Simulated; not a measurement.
Values are calculated unless marked as measured or tabulated.
All-electron atom: Am I in [Rn] 5f7 7s2.

Level of theory: Dirac Kohn-Sham, PBE, spin-unpolarised, spherical densities, finite nucleus; open shells are shared between the two j in proportion to 2j + 1; Fermi nuclear charge, rms radius 5.9048 fm (a radial shooting solver on a logarithmic mesh with Libxc functionals).

Energy parts (hartree):
total: -30496.0426
kinetic: 37959.5570
electron-nucleus: -79276.9990
Hartree: 11329.5512
exchange-correlation: -508.1518

Orbitals (lengths in bohr, moments of r in powers of bohr; r(max) is where P^2 peaks; r(90%) holds 90 % of the orbital's charge):
| orbital | occ. | eigenvalue (hartree) | r(max) | <1/r> | r(90%) | <r> | small-component weight |
|---|---|---|---|---|---|---|---|
| 1s1/2 | 2 | -4596.502 | 0.007664 | 129.8 | 0.0242 | 0.01302 | 1.37e-01 |
| 2s1/2 | 2 | -869.0654 | 0.04622 | 33.07 | 0.0853 | 0.05380 | 3.26e-02 |
| 2p1/2 | 2 | -840.0112 | 0.03266 | 33.07 | 0.0737 | 0.04333 | 3.28e-02 |
| 2p3/2 | 4 | -674.8561 | 0.04199 | 23.65 | 0.0878 | 0.05398 | 2.73e-02 |
| 3s1/2 | 2 | -221.6108 | 0.1307 | 11.99 | 0.207 | 0.1402 | 1.12e-02 |
| 3p1/2 | 2 | -208.1306 | 0.1206 | 11.91 | 0.199 | 0.1314 | 1.12e-02 |
| 3p3/2 | 4 | -169.7571 | 0.1391 | 9.417 | 0.226 | 0.1505 | 9.60e-03 |
| 3d3/2 | 4 | -148.2482 | 0.1067 | 9.321 | 0.201 | 0.1295 | 9.50e-03 |
| 3d5/2 | 6 | -140.6030 | 0.1115 | 8.834 | 0.209 | 0.1351 | 9.10e-03 |
| 4s1/2 | 2 | -57.47792 | 0.2903 | 5.146 | 0.435 | 0.3039 | 4.13e-03 |
| 4p1/2 | 2 | -51.29353 | 0.2858 | 5.040 | 0.437 | 0.3015 | 4.03e-03 |
| 4p3/2 | 4 | -41.12748 | 0.3212 | 4.184 | 0.489 | 0.3387 | 3.41e-03 |
| 4d3/2 | 4 | -31.24825 | 0.3084 | 4.007 | 0.495 | 0.3341 | 3.20e-03 |
| 4d5/2 | 6 | -29.39787 | 0.3184 | 3.836 | 0.510 | 0.3451 | 3.05e-03 |
| 4f5/2 | 6 | -16.39514 | 0.2688 | 3.581 | 0.512 | 0.3313 | 2.71e-03 |
| 4f7/2 | 8 | -15.89964 | 0.2732 | 3.517 | 0.519 | 0.3367 | 2.65e-03 |
| 5s1/2 | 2 | -12.88749 | 0.5981 | 2.306 | 0.885 | 0.6271 | 1.37e-03 |
| 5p1/2 | 2 | -10.41933 | 0.6131 | 2.196 | 0.924 | 0.6495 | 1.27e-03 |
| 5p3/2 | 4 | -7.92097 | 0.6854 | 1.874 | 1.04 | 0.7291 | 1.05e-03 |
| 5d3/2 | 4 | -4.29013 | 0.7345 | 1.652 | 1.18 | 0.8091 | 8.49e-04 |
| 5d5/2 | 6 | -3.91800 | 0.7578 | 1.586 | 1.22 | 0.8371 | 8.00e-04 |
| 5f5/2 | 3 | -0.11454 | 0.9482 | 1.025 | 2.20 | 1.338 | 3.66e-04 |
| 5f7/2 | 4 | -0.07218 | 0.9684 | 0.9869 | 2.34 | 1.406 | 3.43e-04 |
| 6s1/2 | 2 | -1.85325 | 1.268 | 0.9625 | 1.98 | 1.390 | 3.28e-04 |
| 6p1/2 | 2 | -1.13821 | 1.382 | 0.8489 | 2.25 | 1.558 | 2.59e-04 |
| 6p3/2 | 4 | -0.74960 | 1.589 | 0.7074 | 2.66 | 1.825 | 1.88e-04 |
| 7s1/2 | 2 | -0.14289 | 3.442 | 0.3066 | 6.04 | 4.082 | 3.37e-05 |

The highest occupied level is 5f7/2 at -1.964 eV. The electron density at the nucleus is 7.883e+06 e/bohr^3.

The run behind this took 0.29 s (wall time) on one thread (processor not recorded).
